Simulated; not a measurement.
Reaction (cleavage of the B–Si bond): `B[SiH2][CH]1[NH][AlH]1` + `[BH2][AlH][OH]` → `B[O][AlH][BH2]` + `[SiH3][CH]1[NH][AlH]1`

Calculated with an electronic-structure code (gas phase, PBE0-D4/def2-TZVP geometries, no zero-point term in ΔE). CBS: MP2 limit from def2 TZ/QZ plus the TZ coupled-cluster correction, frozen cores. Functionals use def2-TZVPP. Each species was taken in one conformer, which may not be the lowest.

(1) Is it downhill or uphill in electronic energy at CCSD(T)/CBS, and by how much? (An estimate is asked.)

(2) What do these levels give: r2SCAN-D4, PBE0-D4, ωB97X-V, PBE, MP2/def2-TZVPP, CCSD/def2-TZVPP, CCSD(T)/def2-TZVPP, HF/def2-QZVPP, MP2/def2-QZVPP, SCS-MP2/def2-QZVPP, HF/CBS(def2), CCSD/CBS(def2)? (An estimate is asked.)

Largest T1 diagnostic among the species: 0.015.

Answers

(1) Computed: Downhill: ΔE = -167.5 kJ/mol.

(2) The calculation gave: r2SCAN-D4 -167.8, PBE0-D4 -163.0, ωB97X-V -170.3, PBE -159.7, MP2/def2-TZVPP -173.7, CCSD/def2-TZVPP -171.2, CCSD(T)/def2-TZVPP -169.4, HF/def2-QZVPP -190.1, MP2/def2-QZVPP -173.1, SCS-MP2/def2-QZVPP -175.5, HF/CBS(def2) -190.3, CCSD/CBS(def2) -169.4 kJ/mol.

In def2-TZVPP, CCSD(T) changes the Hartree–Fock value by +19.7 kJ/mol (the triples alone add +1.8 kJ/mol) and MP2 changes it by +15.3 kJ/mol. From PBE to PBE0 (25 % exact exchange), in def2-TZVPP and without D4, ΔE moves by −5.0 kJ/mol.

Wall-clock times of runs on species here (7 to 12 atoms): PBE0-D4/def2-TZVPP single point (4 runs), 1.8 to 4.4 s each on 2 to 4 threads; PBE0-D4/def2-TZVP vibrational analysis (3 runs), 46 s to 2.3 min each on 2 threads. They ran on various Arm Neoverse and Intel Xeon processors. The hosts were shared with other jobs. The program was a development build.
